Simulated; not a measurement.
All-electron atom: Sn4+ in [Ar] 3d10 4s1 4p6 4d10 5d1 (not the ground configuration). Calculated with a radial shooting solver on a logarithmic mesh with Libxc functionals: scalar-relativistic Kohn-Sham, SCAN, spin-polarised, spherical densities, finite nucleus; open shells are filled with parallel spins first (spin-orbit coupling, left out, can overturn this in heavy ions); meta-GGA in the generalised Kohn-Sham scheme; Fermi nuclear charge, rms radius 4.6519 fm.

Local quantities along the radius. ELF = 1/(1 + alpha^2) is the electron localisation function; alpha = (tau - tau_W)/tau_unif compares the Pauli kinetic energy density with that of the uniform gas (summed over spins); -r V(r) is the screened charge that the Kohn-Sham potential of spin up presents (atomic units); s = |grad rho|/(2 (3 pi^2)^(1/3) rho^(4/3)) is the reduced gradient. tau is taken from the large components.

r (bohr)	ELF	alpha	-r V(r)	s
0.001005	0.999	0.02326	49.80	0.7669
0.00134	0.999	0.02318	49.72	0.6733
0.001802	0.999	0.02374	49.60	0.6037
0.002403	0.999	0.02508	49.45	0.5567
0.003205	0.999	0.02753	49.25	0.5266
0.004274	0.999	0.03167	48.99	0.5112
0.005747	0.998	0.03888	48.63	0.5095
0.007665	0.997	0.05114	48.16	0.5221
0.01022	0.995	0.07387	47.56	0.5501
0.01374	0.985	0.1219	46.75	0.5973
0.01833	0.951	0.2281	45.77	0.6604
0.02445	0.810	0.4841	44.60	0.7215
0.03261	0.488	1.024	42.77	0.7022
0.04384	0.317	1.469	40.88	0.4921
0.05848	0.470	1.063	38.47	0.2970
0.07799	0.714	0.6322	35.99	0.3216
0.1049	0.723	0.6194	32.85	0.4615
0.1399	0.431	1.148	29.53	0.5165
0.1865	0.351	1.359	25.51	0.2821
0.2488	0.666	0.7084	21.93	0.2530
0.3345	0.754	0.5709	18.14	0.4957
0.4461	0.359	1.336	14.63	0.7450
0.595	0.253	1.720	11.69	0.2734
0.8	0.716	0.6303	9.171	0.2999
1.067	0.706	0.6459	7.220	0.6220
1.423	0.399	1.228	6.440	1.136
1.898	0.054	4.190	5.017	1.834
2.552	0.046	4.564	4.765	1.188
3.404	0.083	3.316	4.638	1.644
4.54	0.027	6.025	4.438	4.021
6.104	0.001	26.67	4.200	13.42
8.141	0.000	316.1	4.044	67.07

On this mesh the ELF has minima near r = 0.044, 0.16, 0.52, 2.2 bohr, which separate the shells, and maxima near 0.090 (0.75), 0.29 (0.76), 0.92 (0.75).

The calculation behind this took 0.19 s on one thread (processor not recorded).
